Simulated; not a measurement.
A set of 12 reactions (ligand exchange), with CCSD(T)/CBS values in kJ/mol:

```tsv
reaction	ΔE
`O[Si](O)([SiH3])Cl` + H₂S → `O[Si]([SiH3])(S)Cl` + H₂O	43.6
`[CH3][Nb](=[O])([F])[Cl]` + NH₃ → `[CH3][Nb]([NH2])(=[O])[Cl]` + H–F	63.0
`BO[Si](B)(S)Cl` + `[CH3][GaH][NH2]` → `B[NH][GaH][CH3]` + `BO[SiH](S)Cl`	-153.5
`FC[SiH2][GaH2]` + HI → `FC[SiH2]I` + `[GaH3]`	-63.8
`CC[SiH2][GaH2]` + H₂Se → `[GaH2][SeH]` + `CC[SiH3]`	-106.0
`F[SiH2]O[SiH](Cl)Cl` + `CO[SiH2]N` → `CO[SiH2]N[SiH2]F` + `O[SiH](Cl)Cl`	48.4
`CC[SiH2][GaH2]` + `N#CO` → `N#C[O][GaH2]` + `CC[SiH3]`	-91.1
`BN([SiH2][SiH3])[Si](C)(C)C` + `C[Si](C)(C)O` → `C[Si](C)(C)O[Si](C)(C)C` + `BN[SiH2][SiH3]`	-67.2
`[OH][SbH][SiH2][SeH]` + HBr → `[SeH][SiH2]Br` + `[OH][SbH2]`	-53.7
`C=[C](Cl)[GeH3]` + `F[SiH](F)S` → `F[SiH](F)[S][GeH3]` + `C=CCl`	-62.2
`[SiH3][Se][GaH2]` + `OCF` → `FCO[SiH3]` + `[GaH2][SeH]`	-15.3
`O[CH](F)[SnH3]` + `OCO` → `OC[O][SnH3]` + `OCF`	-55.1
```

Gas-phase electronic energies from the program, PBE0-D4/def2-TZVP geometries. CCSD(T)/CBS is the MP2 limit (def2-TZVPP, def2-QZVPP) plus CCSD(T) − MP2 in def2-TZVPP, frozen cores. This one scheme is used for every species. DFT in def2-TZVPP. B3LYP here is the variant with VWN-RPA as its local correlation; programs differ in this. Elements past krypton have def2 core potentials. For Br, Ga, Ge, I, Nb, Sb, Se, Sn outer-core shells are correlated without core-valence functions, which leaves a few kJ/mol of doubt a bond. Scalar relativity is left out up to krypton. One conformer a species, not always the lowest. Close contacts that the SMILES don't draw, and that count in the energies: S···B 2.10 Å in `BO[Si](B)(S)Cl`.

(1) Give the mean, mean absolute and largest difference (level minus CCSD(T)/CBS, kJ/mol) for: r2SCAN-D4, PBE0-D4, B3LYP-D4, ωB97X-V, B2PLYP, PBE, r2SCAN, PBE0, B3LYP, HF/def2-TZVPP, SCS-MP2/def2-TZVPP, HF/def2-QZVPP, SCS-MP2/def2-QZVPP, MP2/CBS(def2). (Estimate.)

The largest T1 diagnostic in the set is 0.021, for `[CH3][Nb]([NH2])(=[O])[Cl]` (customary mark 0.02).

CCSD(T)/CBS is a level of theory with its own doubt, and the functionals carry their triple-zeta basis error, so these figures describe this set and don't rank the functionals.

Results:

(1) The program gave:
| level | mean | mean absolute | largest |
| --- | --- | --- | --- |
| r2SCAN-D4 | 2.6 | 5.1 | 17.4 |
| PBE0-D4 | 4.6 | 7.5 | 20.4 |
| B3LYP-D4 | 0.7 | 4.1 | 11.7 |
| ωB97X-V | 0.4 | 4.1 | 16.3 |
| B2PLYP | -2.1 | 5.8 | 11.8 |
| PBE | 7.1 | 10.1 | 33.7 |
| r2SCAN | 2.3 | 5.6 | 18.6 |
| PBE0 | 3.5 | 6.4 | 18.4 |
| B3LYP | -1.3 | 7.3 | 18.2 |
| HF/def2-TZVPP | -14.2 | 23.4 | -62.4 |
| SCS-MP2/def2-TZVPP | -4.0 | 5.9 | -14.5 |
| HF/def2-QZVPP | -14.9 | 24.7 | -63.0 |
| SCS-MP2/def2-QZVPP | -4.6 | 6.0 | -13.6 |
| MP2/CBS(def2) | -2.9 | 4.2 | -13.1 |

Wall-clock times of runs on species here (2 to 27 atoms): PBE0-D4/def2-TZVPP single point (44 runs), 0.15 to 9 s each on 2 to 4 threads, plus one NVIDIA H100 GPU for 3 of the runs; wB97X-V/def2-TZVPP single point (44 runs), 0.4 to 19 s each on 2 to 4 threads, plus one NVIDIA H100 GPU for 3 of the runs; MP2/def2-QZVPP single point (31 runs), 4 to 31 s each on 2 to 4 threads, plus one NVIDIA H100 GPU for 4 of the runs; PBE0-D4/def2-TZVP vibrational analysis (33 runs), 0.8 s to 2.2 min each on 2 to 4 threads, plus one NVIDIA H100 GPU for one of the runs. They ran on various AMD EPYC, Arm Neoverse and Intel Xeon processors (where recorded). Some hosts and some GPUs were shared, and the program was a development build.
